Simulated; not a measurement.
Program: an electronic-structure code.

input.yaml

```yaml
crystal:
  periodic: [false, false, false]
  atoms:
    - { symbol: W, position_ang: [-0.001395, 0.045996, 0.077511] }
    - { symbol: F, position_ang: [0.01497, 0.251134, 1.946946] }
    - { symbol: H, position_ang: [1.686579, -0.196655, 0.313134] }
    - { symbol: Cl, position_ang: [0.577104, 2.316099, 0.101189] }
    - { symbol: Cl, position_ang: [-2.341384, -0.332358, 0.229639] }
    - { symbol: Cl, position_ang: [0.321517, -2.278659, 0.057228] }
    - { symbol: O, position_ang: [0.14919, 0.193624, -1.776057] }
    - { symbol: H, position_ang: [0.390818, 0.79322, -2.50719] }
basis:
  gaussian: { orbitals: def2-SVP }
hamiltonian:
  xc: blyp
  dispersion: d4
neb:
  order_check: false
  images: 9
  f_tol: 0.05
  max_iterations: 8
  final_atoms:
    - { symbol: W, position_ang: [-0.27403825, 0.11606482, -0.47300516] }
    - { symbol: F, position_ang: [0.59722236, -0.13220367, 2.14941809] }
    - { symbol: H, position_ang: [1.23332033, -0.01096697, 1.44090592] }
    - { symbol: Cl, position_ang: [0.29645921, 2.29989713, -0.00767789] }
    - { symbol: Cl, position_ang: [-2.20340945, -0.06380707, 0.74576264] }
    - { symbol: Cl, position_ang: [0.42990028, -2.07812211, -0.43436463] }
    - { symbol: O, position_ang: [-0.11538989, 0.30443648, -2.3376564] }
    - { symbol: H, position_ang: [0.83333441, 0.35710238, -2.64098256] }
  initial_path:
    images:
      - { positions_ang: [[-0.001395, 0.045996, 0.077511], [0.01497, 0.251134, 1.946946], [1.686579, -0.196655, 0.313134], [0.577104, 2.316099, 0.101189], [-2.341384, -0.332358, 0.229639], [0.321517, -2.278659, 0.057228], [0.14919, 0.193624, -1.776057], [0.390818, 0.79322, -2.50719]] }
      - { positions_ang: [[-0.0013595, 0.03659343, 0.06177871], [0.19337162, 0.20258035, 1.924898], [1.69312661, -0.15401267, 0.42068214], [0.45657579, 2.33065108, 0.0806845], [-2.3512944, -0.27095378, 0.17798917], [0.261834, -2.30110583, 0.04558891], [0.12356645, 0.15471148, -1.80905008], [0.42157843, 0.79393695, -2.46017135]] }
      - { positions_ang: [[-0.00132401, 0.02719085, 0.04604641], [0.37177324, 0.15402669, 1.90285], [1.69967422, -0.11137034, 0.52823028], [0.33604758, 2.34520316, 0.06018], [-2.36120481, -0.20954956, 0.12633935], [0.202151, -2.32355265, 0.03394982], [0.09794291, 0.11579896, -1.84204317], [0.45233886, 0.79465389, -2.4131527]] }
      - { positions_ang: [[-0.00128851, 0.01778828, 0.03031412], [0.55017487, 0.10547304, 1.88080201], [1.70622183, -0.06872801, 0.63577842], [0.21551937, 2.35975523, 0.0396755], [-2.37111521, -0.14814533, 0.07468952], [0.142468, -2.34599948, 0.02231073], [0.07231936, 0.07688644, -1.87503625], [0.48309929, 0.79537084, -2.36613404]] }
      - { positions_ang: [[-0.00125302, 0.00838571, 0.01458182], [0.72857649, 0.05691938, 1.85875401], [1.71276944, -0.02608569, 0.74332656], [0.09499117, 2.37430731, 0.01917101], [-2.38102562, -0.08674111, 0.02303969], [0.082785, -2.3684463, 0.01067164], [0.04669582, 0.03797392, -1.90802933], [0.51385972, 0.79608778, -2.31911539]] }
      - { positions_ang: [[-0.00121752, -0.00101687, -0.00115047], [0.90697811, 0.00836573, 1.83670601], [1.71931705, 0.01655664, 0.8508747], [-0.02553704, 2.38885939, -0.00133349], [-2.39093602, -0.02533689, -0.02861014], [0.023102, -2.39089313, -0.00096745], [0.02107227, -0.0009386, -1.94102242], [0.54462015, 0.79680473, -2.27209674]] }
      - { positions_ang: [[-0.05578167, 0.02239947, -0.09552141], [0.84502696, -0.01974815, 1.89924843], [1.6221177, 0.01105192, 0.96888095], [0.03886221, 2.37106694, -0.00260237], [-2.35343071, -0.03303092, 0.12626442], [0.10446166, -2.32833892, -0.08764689], [-0.00622016, 0.06013641, -2.02034921], [0.602363, 0.70886426, -2.3458739]] }
      - { positions_ang: [[-0.11034581, 0.04581581, -0.18989235], [0.78307581, -0.04786203, 1.96179084], [1.52491836, 0.0055472, 1.08688719], [0.10326146, 2.35327448, -0.00387125], [-2.31592539, -0.04072496, 0.28113898], [0.18582131, -2.26578472, -0.17432633], [-0.03351259, 0.12121143, -2.09967601], [0.66010586, 0.62092379, -2.41965107]] }
      - { positions_ang: [[-0.16490996, 0.06923215, -0.28426329], [0.72112466, -0.07597591, 2.02433326], [1.42771902, 4.247e-05, 1.20489343], [0.16766071, 2.33548203, -0.00514013], [-2.27842008, -0.04841899, 0.43601353], [0.26718097, -2.20323051, -0.26100576], [-0.06080502, 0.18228645, -2.17900281], [0.71784871, 0.53298332, -2.49342823]] }
      - { positions_ang: [[-0.21947411, 0.09264849, -0.37863423], [0.65917351, -0.10408979, 2.08687568], [1.33051967, -0.00546225, 1.32289968], [0.23205996, 2.31768958, -0.00640901], [-2.24091477, -0.05611303, 0.59088809], [0.34854062, -2.14067631, -0.3476852], [-0.08809745, 0.24336147, -2.2583296], [0.77559156, 0.44504285, -2.5672054]] }
      - { positions_ang: [[-0.27403825, 0.11606482, -0.47300516], [0.59722236, -0.13220367, 2.14941809], [1.23332033, -0.01096697, 1.44090592], [0.29645921, 2.29989713, -0.00767789], [-2.20340945, -0.06380707, 0.74576264], [0.42990028, -2.07812211, -0.43436463], [-0.11538989, 0.30443648, -2.3376564], [0.83333441, 0.35710238, -2.64098256]] }
  spring: -5.0
```

Command:

```bash
$ dft run input.yaml --threads 4 --pin off --max-ram 5120MiB --backend cpu --events-out ev --progress --plain --runs-dir out
```

What happens when this is run?

The input was rejected before any iteration.

```
Error: invalid value for `neb.spring`: must be finite and > 0; got -5 eV/Å²
```

Cost: the BLYP-D4/def2-SVP path search behind this (8 atoms in its input) lasted 0.02 s of wall time on 4 threads of Arm Neoverse V2. The host was shared with other jobs. The program was a development build.
